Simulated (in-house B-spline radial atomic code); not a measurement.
**RPA and G0W0 on PBEsol: No2+**

Configuration [Rn] 5f14, mean-field start PBEsol. Computed with an all-electron radial atomic-structure program (B-spline basis): all electrons, scalar-relativistic (spin-free one-electron X2C), finite nucleus, each spin shell either full or empty, empty states to l = 9 with an (l + 1/2)⁻⁴ tail; G0W0 by contour deformation at full frequency.

Without the two-electron picture change, the correlation of inner shells comes somewhat too large for so heavy an element.

Command:
```bash
python run_gw.py task.json out
```
Settings (radii: box in bohr, nucleus in fm):
```
Z                        102
electrons                100
configuration            [Rn] 5f14
hamiltonian              x2c
method                   pbesol
lmax                     9
rms_radius               5.89892
spin_polarised           False
box_radius               17.55
intervals                68
```

Time taken, with all properties: 7.7 s on 1 thread of Intel(R) Xeon(R) Platinum 8375C CPU @ 2.90GHz (shared host).

Energies (hartree):

```json
{"term": "mean-field total", "value": "-36590.70237"}
{"term": "Hartree-Fock functional on these orbitals", "value": "-36588.31597"}
{"term": "direct second order", "value": "-11.594"}
{"term": "second-order exchange", "value": "2.7666"}
{"term": "SOSEX correction", "value": "2.5516"}
```

Problem. What is the RPA correlation energy, and what remains with SOSEX?

Solution. RPA gives -9.8551 hartree (-2.68 eV per electron); RPA + SOSEX gives -7.3035, and the second-order doubles -8.8273 hartree (no singles). SOSEX takes back 26 % of the RPA value.

Quasi-particle levels (eV):

```tsv
level	occupied	mean field	Σx - vxc	Σc	QP weight	G0W0
5f	yes	-20.748	-9.18	?	?	?
7s	no	-15.860	4.45	-1.47	0.968	-12.884
```

G0W0 = mean field + (Σx - vxc) + Σc, with Σc (partial-wave tail included) taken at the quasi-particle energy. Only the outer levels were computed. Levels of low weight are left out.

Problem. Where does G0W0 put 5f?

Solution. At -27.997 eV, with Σc = 1.93 eV and a quasi-particle weight of 0.860. The tabulated removal energy is 25.8 ± 0.4 eV (NIST, semi-empirical); the calculation leaves out spin-orbit coupling, Breit and QED terms, and what these don't explain is the method's own error.
